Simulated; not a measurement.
Relaxations of different proposals for one formula. [BeH2]+. Multiplicity 2 throughout.

Atoms are numbered as in this geometry, which each start damages in one way:

```xyz
3

Be     0.0000     0.0000     0.0000
H      0.5339    -0.7085     0.9226
H     -0.5339     0.7085    -0.9226
```
Charge +1, spin multiplicity 2.

Method: MP2/def2-TZVP, unrestricted, no frozen orbitals.

```json
[
 {"": "A", "start": "all coordinates scaled by 0.88", "first stationary point": "minimum", "final structure": "same bonds", "point group": "C∞v", "ΔE (kcal/mol)": "0.0"},
 {"": "B", "start": "bond Be1-H2 stretched by 0.9 A", "first stationary point": "minimum", "final structure": "same bonds", "point group": "C∞v", "ΔE (kcal/mol)": "0.0"},
 {"": "C", "start": "bond Be1-H3 stretched by 0.5 A", "first stationary point": "minimum", "final structure": "same bonds", "point group": "C∞v", "ΔE (kcal/mol)": "0.0"},
 {"": "D", "start": "all coordinates scaled by 1.25", "first stationary point": "saddle of order 3 (D∞h; mode on H; against the end: Be–H 1.47 against 1.32/1.78 Å, perhaps another electronic state)", "final structure": "same bonds", "point group": "C∞v", "ΔE (kcal/mol)": "0.0"}
]
```

A symmetric start tends to keep its symmetry and may stop on a saddle point; such points were followed down their imaginary modes. ΔE is the electronic energy of the final structure above the lowest one found. Bonds are judged by distance (1.2 times the sum of covalent radii, 1.32 for bridging hydrogen, 1.5 where pieces are held stiffly; atoms across a flat four-ring of two O, N, S or halogen bridges, and doubly bridged s-block atoms, are not joined). An optimiser finds the nearest stationary point, so a lower structure may exist.
